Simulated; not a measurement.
The numbers below are computed, except where a source is named.
Neutral moscovium inside a hard spherical wall (all orbitals vanish at R), configuration held at [Rn] 5f14 6d10 7s2 7p3 and not refilled when levels cross. Code: a radial shooting solver on a logarithmic mesh with Libxc functionals. Model: scalar-relativistic Kohn-Sham, PBE, spin-polarised, spherical densities, finite nucleus; open shells are filled with parallel spins first (spin-orbit coupling, left out, can overturn this in heavy ions); Fermi nuclear charge, rms radius 6.1 fm (estimated from 0.836 A^(1/3) + 0.57 fm). Eigenvalues in eV for spin up, with the zero of energy where the potential of the charges vanishes at infinity; a dash marks a level that is unbound or too diffuse for the functional's potential to be trusted. A positive occupied level is held by the wall or, in an anion where self-interaction has pushed it up, behind a barrier. The pressure on the wall is -dE/dV.

\begin{tabular}{lrrrrrrrrr}
R (bohr) & E (hartree) & kinetic (hartree) & e(6p) & e(6d) & e(7s) & e(7p) & e(7d, empty) & e(6f, empty) & pressure (GPa) \\ \hline
free & -50426.5800 & 68430.887 & -85.675 & -21.668 & -18.758 & -4.790 & - & - & 0 \\
20 & -50426.5800 & 68430.887 & -85.675 & -21.668 & -18.758 & -4.790 & - & - & < 0.0001 \\
15 & -50426.5800 & 68430.887 & -85.675 & -21.667 & -18.757 & -4.790 & 0.696 & 2.130 & < 0.0001 \\
12 & -50426.5799 & 68430.888 & -85.668 & -21.660 & -18.751 & -4.785 & 1.034 & 3.053 & 0.00125 \\
8 & -50426.5735 & 68430.936 & -85.359 & -21.360 & -18.481 & -4.532 & 2.806 & 6.219 & 0.263 \\
5 & -50426.3820 & 68431.930 & -82.336 & -18.513 & -16.025 & -1.210 & 11.713 & 14.393 & 22.7 \\
4 & -50425.8429 & 68434.548 & -78.090 & -14.665 & -12.389 & 4.904 & 24.251 & 22.345 & 153 \\
2.5 & -50417.0474 & 68472.938 & -49.578 & 13.663 & 24.477 & 63.887 & 114.85 & 68.879 & 7350 \\
2 & -50397.4885 & 68549.292 & -15.977 & 54.214 & 89.969 & 158.11 & 235.45 & 128.89 & 41100 \\
1.5 & -50315.3222 & 68841.347 & 84.526 & 185.09 & 318.03 & 449.95 & 574.34 & 303.53 & 346000 \\
\end{tabular}

Cost: 10 timed runs behind this took 0.25 to 0.31 s of wall time each (median 0.29 s), on one thread (processor not recorded).
